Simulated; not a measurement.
Saddle point of CH6ClMgN, singlet (CH₃ClMg ([CH3][Mg][Cl]) + NH₃ → MgNH₂Cl ([NH2][Mg][Cl]) + CH₄ (still joined by a long Mg–C bond); bonds formed: C2–H4; dative contacts that become bonds: Mg1–N5; bonds broken: H4–N5; bonds weakened to dative contacts: Mg1–C2), PBE0-D4/def2-TZVP structure:

```xyz
10
angstrom
Mg -0.3546 -0.8205 -0.8594
C 0.1038 -0.2664 1.2606
Cl -1.0127 -2.7470 -1.6807
H 0.2050 0.6429 0.1488
N 0.1515 1.0997 -1.1109
H -0.8735 -0.5660 1.6621
H 0.4712 0.5132 1.9323
H 0.7868 -1.1162 1.4000
H 1.0372 1.4125 -1.4906
H -0.5148 1.8478 -1.2621
```

Energies are electronic, without zero-point energy. Barriers and step energies count from the start structure reached by relaxing down the imaginary mode; all methods use the PBE0-D4 structures, on which another method's saddle can fall below an end. Basis: def2-TZVPP, with def2-QZVPP for the basis limit; cores frozen in the correlated methods. The outer core shell of Li, Na, Mg and K is correlated. The def2 sets are not built for correlating such inner shells, so the correlated values are less sure here. B3LYP uses VWN-RPA correlation. Extrapolation: Hartree–Fock as exp(−7.88 √X), correlation as X^−2.97.

```csv
method,barrier (kcal/mol),step energy (kcal/mol)
SPW92,18.61,4.38
PBE-D4,?,3.45
BLYP-D4,25.19,2.10
r2SCAN-D4,23.94,2.38
B97M-V,28.53,3.75
PBE0-D4,25.78,3.96
B3LYP-D4,?,2.65
r2SCAN0-D4,26.37,3.10
BHLYP-D4,31.06,3.21
CAM-B3LYP-D4,28.09,2.81
wB97X-V,28.63,3.05
wB97M-V,28.89,3.44
B2PLYP,28.17,2.76
PBE-QIDH,?,3.77
RPA on PBE,28.85,3.44
HF,39.08,3.39
MP2,27.54,2.58
CCSD,30.72,3.27
CCSD(T),29.05,3.31
```

(1) Fill in the withheld barriers. (Judge from chemistry; the value comes from the calculation.)

No T1 diagnostic of these runs exceeds 0.010. The start structure is not quite a true minimum (one mode of 54i cm⁻¹).

Results:

(1) Computed: PBE-QIDH 27.77; B3LYP-D4 27.34; PBE-D4 22.89 kcal/mol. Each is the energy of the saddle less that of the start structure, by the same method.

For comparison, the barrier by CCSD(T) at an estimated basis limit (MP2 extrapolated from triple and quadruple zeta, plus CCSD(T) − MP2 in triple zeta) is 27.79 kcal/mol.

Labels in which every atom is bracketed show which atoms are joined, not bond orders.

For scale, one of the runs: CCSD(T)/def2-TZVPP, 220 basis functions, launched by `dft run in.yaml --threads 4 --pin off --events-out ev --progress --plain --max-ram 9574MiB`. Time: 110 s of wall clock on 4 CPU threads of an Arm Neoverse V1; the host was shared. Peak host memory: 3.6 GiB.
